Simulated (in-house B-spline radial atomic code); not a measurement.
Db3+: [Rn] 5f14 6d2

All numbers are computed (Dirac-Kohn-Sham OLYP, spherical fractional occupations; Fermi nucleus of rms radius 5.95995 fm) with a radial B-spline atomic code at the basis-set limit, not measured.

Effective charges: Z_r = [3n² - l(l+1)]/(2<r>) from the radius, Z_e = n√(-2ε) from the energy, and Slater's rules. Values are occupation-weighted means over j. An effective charge above Z reflects the relativistic contraction of the inner shells.

```tsv
shell	electrons	ε (eV)	<r> (bohr)	Z_r	Z_e	Slater
1s	2	-161090	0.01106	135.57	108.81	104.70
2s	2	-31772	0.04547	131.94	96.65	100.85
2p	6	-25806	0.04404	113.54	87.10	100.85
3s	2	-8369.8	0.1195	112.99	74.41	93.75
3p	6	-6729.4	0.1256	99.54	66.72	93.75
3d	10	-5242.6	0.1172	89.55	58.89	83.85
4s	2	-2314.4	0.2569	93.41	52.17	77.25
4p	6	-1772	0.2801	82.12	45.65	77.25
4d	10	-1226.4	0.2927	71.74	37.98	65.85
4f	14	-746.65	0.2809	64.08	29.63	54.45
5s	2	-575.19	0.5159	72.69	32.51	47.35
5p	6	-395.41	0.5837	62.53	26.95	47.35
5d	10	-207.87	0.6756	51.06	19.54	33.85
6s	2	-110.61	1.11	48.63	17.11	15.35
6p	6	-66.593	1.378	38.47	13.27	15.35
5f	14	-50.559	0.8967	35.13	9.64	22.45
6d	2	-27.111	2.071	24.62	8.47	4.65
```

The least bound orbital is 6d5/2 at -26.43 eV, and it is also the most diffuse (<r> = 2.117 bohr).

Spin-orbit splittings of the orbital energies (j = l + 1/2 above j = l - 1/2 when positive): 2p 7569 eV, 3p 1803 eV, 3d 332.3 eV, 4p 500.5 eV, 4d 86.07 eV, 4f 24.61 eV, 5p 135.6 eV, 5d 19.77 eV, 6p 23.2 eV, 5f 3.369 eV, 6d 1.691 eV.

For the 1s electron the small component carries 17.5 % of the norm, the zero-frequency Breit interaction raises the level by 823.2 eV, self-energy by 616.8 eV, and vacuum polarisation lowers it by 191.2 eV.

The density falls to 0.001 bohr⁻³ at 3.619 bohr; Σ<r²> = 50.223 bohr² gives, by the non-relativistic formula and without the paramagnetism of open shells, a Langevin diamagnetic susceptibility of -39.78×10⁻⁶ cm³/mol.

Cost: the calculation behind this needed 4.7 s of wall time on one thread (processor not recorded).
